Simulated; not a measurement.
A set of 12 reactions (redistribution), with CCSD(T)/CBS values in kJ/mol:

| reaction | ΔE |
| --- | --- |
| `[F][Sn]([F])([F])[O][SiH3]` + `BC(C)B[SiH3]` → `BC([SiH3])B[SiH3]` + `C[O][Sn]([F])([F])[F]` | 117.4 |
| `CC[Se]B(O)O` + `CC(C)[TeH]` → `CC[SeH]` + `CC(C)[Te]B(O)O` | 14.5 |
| `S[SiH2]BCl` + `OC1(F)BC1` → `FC1([SiH2]S)BC1` + `OBCl` | -224.6 |
| `BOC(B)O` + `C[SiH](O)[SiH3]` → `B[SiH](O)[SiH3]` + `BC(O)OC` | 225.8 |
| `FC[SiH2]Br` + `C[CH2][In]([NH2])[CH](C)C` → `N[SiH](Br)CF` + `C[CH2][InH][CH](C)C` | -33.6 |
| `C[SiH](C)[SiH2]Cl` + `[GeH3][SnH3]` → `C[SiH](C)[SnH3]` + `Cl[SiH2][GeH3]` | 6.6 |
| `C[SiH2][SiH2]O` + `O[Si@@H](F)[C@@H]1CO1` → `C[SiH2][SiH](O)O` + `F[SiH2]C1CO1` | 13.6 |
| `F[SiH](F)Br` + `C[NH][SnH2][F]` → `CN[SiH](F)Br` + `[F][SnH2][F]` | 20.8 |
| `C#[C][Zr]([OH])([OH])[F]` + `[CH3][Al]([SiH3])[Cl]` → `C#[C][Zr]([OH])([F])[Cl]` + `[CH3][Al]([OH])[SiH3]` | 0.8 |
| `C[Si]([SiH3])(Cl)Cl` + `N#[C][Al]([Cl])[Cl]` → `C[Si](Cl)(Cl)C#N` + `[SiH3][Al]([Cl])[Cl]` | 12.6 |
| `[F][Ge]([F])([SiH3])[Cl]` + `CC[SiH2]C#N` → `N#[C][Ge]([F])([F])[Cl]` + `CC[SiH2][SiH3]` | 81.9 |
| `CCB(S)O[SiH3]` + `CO[SiH2]F` → `CCB(F)S` + `CO[SiH2]O[SiH3]` | 16.0 |

Computed with an electronic-structure code on PBE0-D4/def2-TZVP structures; ΔE is electronic, products minus reactants. CCSD(T)/CBS is the MP2 limit (def2-TZVPP, def2-QZVPP) plus CCSD(T) − MP2 in def2-TZVPP, frozen cores. This one scheme is used for every species. DFT in def2-TZVPP. B3LYP here is the variant with VWN-RPA as its local correlation; programs differ in this. Elements past krypton have def2 core potentials. For Br, Ge, In, Se, Sn, Te, Zr outer-core shells are correlated without core-valence functions, which leaves a few kJ/mol of doubt a bond. Scalar relativity is left out up to krypton. One conformer a species, not always the lowest. Close contacts that the SMILES don't draw, and that count in the energies: B···O 1.72 Å in `BOC(B)O`; O···B 1.65 Å in `BC(O)OC`.

Give the mean, mean absolute and largest difference (level minus CCSD(T)/CBS, kJ/mol) for: r2SCAN-D4, PBE0-D4, B3LYP-D4, ωB97X-V, PBE, r2SCAN, B3LYP, MP2/def2-TZVPP, SCS-MP2/def2-TZVPP, CCSD/def2-TZVPP, CCSD(T)/def2-TZVPP, HF/CBS(def2), MP2/CBS(def2), CCSD/CBS(def2). (Estimate.)

The calculation gave: 
```
             level  mean  mean absolute  largest
         r2SCAN-D4  -2.7            4.6    -10.3
           PBE0-D4  -3.3            6.0    -14.8
          B3LYP-D4  -1.3            3.8     -9.9
           ωB97X-V  -1.4            4.1     -9.3
               PBE  -4.1            7.0    -20.6
            r2SCAN  -2.6            4.6    -10.0
             B3LYP  -0.6            4.3      8.2
    MP2/def2-TZVPP  -0.7            3.3    -10.6
SCS-MP2/def2-TZVPP  -0.4            2.7     -7.1
   CCSD/def2-TZVPP  -0.5            3.2     -9.5
CCSD(T)/def2-TZVPP  -1.4            3.0    -11.2
      HF/CBS(def2)   2.9            7.9     36.5
     MP2/CBS(def2)   0.7            3.6    -12.4
    CCSD/CBS(def2)   0.9            1.6      6.8
```

The largest T1 diagnostic in the set is 0.017, for `C#[C][Zr]([OH])([OH])[F]` (customary mark 0.02).

CCSD(T)/CBS is a level of theory with its own doubt, and the functionals carry their triple-zeta basis error, so these figures describe this set and don't rank the functionals.

Wall-clock times of runs on species here (5 to 21 atoms): PBE0-D4/def2-TZVPP single point (48 runs), 0.95 to 7 s each on 2 to 8 threads, plus one NVIDIA H100 GPU for 8 of the runs; r2SCAN-D4/def2-TZVPP single point (48 runs), 1.6 to 12 s each on 2 to 8 threads, plus one NVIDIA H100 GPU for 8 of the runs; wB97X-V/def2-TZVPP single point (48 runs), 1.7 to 19 s each on 2 to 8 threads, plus one NVIDIA H100 GPU for 8 of the runs; PBE0-D4/def2-TZVP relaxation (48 runs), 7.5 s to 2.4 min each on 2 to 8 threads, plus one NVIDIA H100 GPU for 9 of the runs; CCSD(T)/def2-TZVPP single point (48 runs), 2.7 s to 15 min each on 2 to 8 threads, plus one NVIDIA H100 GPU for 9 of the runs; CCSD(T)/def2-QZVPP single point, 4.8 min on 2 threads. They ran on various AMD EPYC, Arm Neoverse and Intel Xeon processors (where recorded). Some hosts and some GPUs were shared, so the times are rough. The program was a development build.
